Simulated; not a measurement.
Molecular dynamics of Li30NO

The input (input.yaml):

```yaml
accuracy: low
crystal:
  lattice:
    - [6.98, 0.0, 0.0]
    - [0.0, 10.47, 0.0]
    - [0.0, 0.0, 18.98]
  atoms:
    - { symbol: Li, position: [0.0, 0.0, 0.052687] }
    - { symbol: Li, position: [0.5, 0.0, 0.052687] }
    - { symbol: Li, position: [0.0, 0.3333333, 0.052687] }
    - { symbol: Li, position: [0.5, 0.3333333, 0.052687] }
    - { symbol: Li, position: [0.0, 0.6666667, 0.052687] }
    - { symbol: Li, position: [0.5, 0.6666667, 0.052687] }
    - { symbol: Li, position: [0.25002632, 0.17600054, 0.1538043] }
    - { symbol: Li, position: [0.74997333, 0.17410254, 0.1507353] }
    - { symbol: Li, position: [0.25003134, 0.49178515, 0.15356321] }
    - { symbol: Li, position: [0.74997448, 0.49455708, 0.14986767] }
    - { symbol: Li, position: [0.25001184, 0.83124324, 0.14570238] }
    - { symbol: Li, position: [0.75000074, 0.83082141, 0.14211861] }
    - { symbol: Li, position: [-0.00761561, -0.00147065, 0.23384375] }
    - { symbol: Li, position: [0.50765177, -0.00149722, 0.23390254] }
    - { symbol: Li, position: [-0.01120176, 0.33408304, 0.25791065] }
    - { symbol: Li, position: [0.51118987, 0.33408536, 0.25792247] }
    - { symbol: Li, position: [-0.00650526, 0.66526017, 0.23745373] }
    - { symbol: Li, position: [0.50654391, 0.66529309, 0.23750729] }
    - { symbol: Li, position: [0.24994734, 0.15171772, 0.32869694] }
    - { symbol: Li, position: [0.75000458, 0.14347948, 0.34255555] }
    - { symbol: Li, position: [0.24996073, 0.50834752, 0.33119301] }
    - { symbol: Li, position: [0.75000196, 0.52341642, 0.34693542] }
    - { symbol: Li, position: [0.24991873, 0.83551506, 0.31596795] }
    - { symbol: Li, position: [0.7501742, 0.83773199, 0.33559982] }
    - { symbol: Li, position: [0.0647191, -0.0368969, 0.43935135] }
    - { symbol: Li, position: [0.43529186, -0.03693421, 0.43928738] }
    - { symbol: Li, position: [0.01433026, 0.32600772, 0.42038819] }
    - { symbol: Li, position: [0.48565311, 0.32599132, 0.42038245] }
    - { symbol: Li, position: [0.06479935, 0.71697654, 0.43892954] }
    - { symbol: Li, position: [0.43519618, 0.71700488, 0.43887044] }
    - { symbol: "N", position: [0.24991925, 0.84014137, 0.40603216] }
    - { symbol: O, position: [0.25004143, 0.83883174, 0.48379424] }
basis:
  ecutwfc: 420.0
kpoints:
  mp_grid: { grid: [2, 1, 1] }
hamiltonian:
  xc: pbe
scf:
  occupations: { method: fermi_dirac, width: 0.05 }
  lower_state_search: "off"
md:
  timestep: 1
  n_steps: 70
  ensemble: nvt_langevin
  temperature: 700.0
  initial_velocities: maxwell_boltzmann
  seed: 837045
  friction: 0.02
  constraints: [{ sites: [0, 1, 2, 3, 4, 5] }]
```

Command:

```bash
$ dft run input.yaml --threads 1 --pin off --max-ram 3072MiB --backend cpu --events-out ev --progress --plain --runs-dir out
```

It starts from a relaxed structure.

Output, in part (one step line in 3):

```
md step     0: t =     0.00 fs  T =   700.0 K  F+E_penalty+E_count = -7088.37593005 eV  E_kin = 2.352532 eV  (10 SCF iters)
md step     3: t =     3.00 fs  T =   647.7 K  F+E_penalty+E_count = -7088.33626389 eV  E_kin = 2.176835 eV  (8 SCF iters)
md step     6: t =     6.00 fs  T =   592.6 K  F+E_penalty+E_count = -7088.22550921 eV  E_kin = 1.991455 eV  (5 SCF iters)
md step     9: t =     9.00 fs  T =   619.2 K  F+E_penalty+E_count = -7088.07229210 eV  E_kin = 2.080975 eV  (6 SCF iters)
md step    12: t =    12.00 fs  T =   576.9 K  F+E_penalty+E_count = -7087.89946756 eV  E_kin = 1.938893 eV  (6 SCF iters)
md step    15: t =    15.00 fs  T =   502.6 K  F+E_penalty+E_count = -7087.74085943 eV  E_kin = 1.689274 eV  (6 SCF iters)
md step    18: t =    18.00 fs  T =   452.7 K  F+E_penalty+E_count = -7087.59379221 eV  E_kin = 1.521287 eV  (6 SCF iters)
md step    21: t =    21.00 fs  T =   437.0 K  F+E_penalty+E_count = -7087.44398837 eV  E_kin = 1.468731 eV  (6 SCF iters)
md step    24: t =    24.00 fs  T =   409.3 K  F+E_penalty+E_count = -7087.27738073 eV  E_kin = 1.375707 eV  (5 SCF iters)
md step    27: t =    27.00 fs  T =   416.4 K  F+E_penalty+E_count = -7087.13937174 eV  E_kin = 1.399392 eV  (6 SCF iters)
md step    30: t =    30.00 fs  T =   360.2 K  F+E_penalty+E_count = -7087.04951282 eV  E_kin = 1.210429 eV  (7 SCF iters)
md step    33: t =    33.00 fs  T =   381.6 K  F+E_penalty+E_count = -7086.98273788 eV  E_kin = 1.282628 eV  (5 SCF iters)
md step    36: t =    36.00 fs  T =   437.2 K  F+E_penalty+E_count = -7086.91982144 eV  E_kin = 1.469179 eV  (5 SCF iters)
md step    39: t =    39.00 fs  T =   426.8 K  F+E_penalty+E_count = -7086.85833872 eV  E_kin = 1.434224 eV  (6 SCF iters)
md step    42: t =    42.00 fs  T =   499.3 K  F+E_penalty+E_count = -7086.81144176 eV  E_kin = 1.678024 eV  (5 SCF iters)
md step    45: t =    45.00 fs  T =   479.2 K  F+E_penalty+E_count = -7086.81242441 eV  E_kin = 1.610386 eV  (6 SCF iters)
md step    48: t =    48.00 fs  T =   548.3 K  F+E_penalty+E_count = -7086.82028230 eV  E_kin = 1.842813 eV  (5 SCF iters)
md step    51: t =    51.00 fs  T =   483.9 K  F+E_penalty+E_count = -7086.81033358 eV  E_kin = 1.626132 eV  (6 SCF iters)
md step    54: t =    54.00 fs  T =   515.7 K  F+E_penalty+E_count = -7086.80845714 eV  E_kin = 1.733263 eV  (6 SCF iters)
md step    57: t =    57.00 fs  T =   529.0 K  F+E_penalty+E_count = -7086.78126076 eV  E_kin = 1.777769 eV  (5 SCF iters)
md step    60: t =    60.00 fs  T =   530.3 K  F+E_penalty+E_count = -7086.71119838 eV  E_kin = 1.782285 eV  (7 SCF iters)
md step    63: t =    63.00 fs  T =   476.3 K  F+E_penalty+E_count = -7086.69066675 eV  E_kin = 1.600601 eV  (5 SCF iters)
md step    66: t =    66.00 fs  T =   480.4 K  F+E_penalty+E_count = -7086.70433900 eV  E_kin = 1.614493 eV  (5 SCF iters)
md step    69: t =    69.00 fs  T =   514.8 K  F+E_penalty+E_count = -7086.69859010 eV  E_kin = 1.730173 eV  (6 SCF iters)
md step    70: t =    70.00 fs  T =   501.6 K  F+E_penalty+E_count = -7086.69029488 eV  E_kin = 1.685671 eV  (7 SCF iters)
```

All steps were run. The mean temperature of the second half is 30 % below the set value. A run of 0.07 ps of so small a system gives no equilibrium averages. Limits of this set-up: coarse k mesh, thin slab, slab without dipole correction, odd electron count without spin, low accuracy level.

Mean squared displacements from the first frame to the last: Li 0.20 Å², N 0.06 Å², O 0.05 Å².

Last frame:

```xyz
32
Lattice="6.9800 0.0000 0.0000 0.0000 10.4700 0.0000 0.0000 0.0000 18.9800" Properties=species:S:1:pos:R:3
Li 0.000 0.000 1.000
Li 3.490 0.000 1.000
Li 0.000 3.490 1.000
Li 3.490 3.490 1.000
Li 0.000 6.980 1.000
Li 3.490 6.980 1.000
Li 2.188 1.828 3.381
Li 5.152 2.095 3.182
Li 1.696 5.267 3.584
Li 5.197 5.315 2.606
Li 1.703 8.562 3.384
Li 5.255 8.653 3.022
Li 0.310 -0.006 4.266
Li 3.481 -0.486 4.639
Li 0.234 3.754 5.075
Li 3.891 3.703 5.050
Li -0.558 6.939 4.622
Li 3.413 6.822 4.856
Li 1.758 1.583 5.942
Li 5.327 1.334 6.297
Li 1.863 5.275 7.006
Li 5.280 5.263 7.064
Li 1.298 8.552 6.292
Li 5.174 9.099 6.856
Li 0.374 -0.365 8.459
Li 2.930 -0.202 8.221
Li 0.309 3.092 7.961
Li 3.686 2.651 8.223
Li 0.676 7.459 9.019
Li 3.202 7.439 8.292
N 1.657 8.786 7.945
O 1.679 8.830 9.395
```

Time of the run: 11 min on 1 thread of Arm Neoverse V2, with other jobs on the host, peak memory 1.4 GiB.
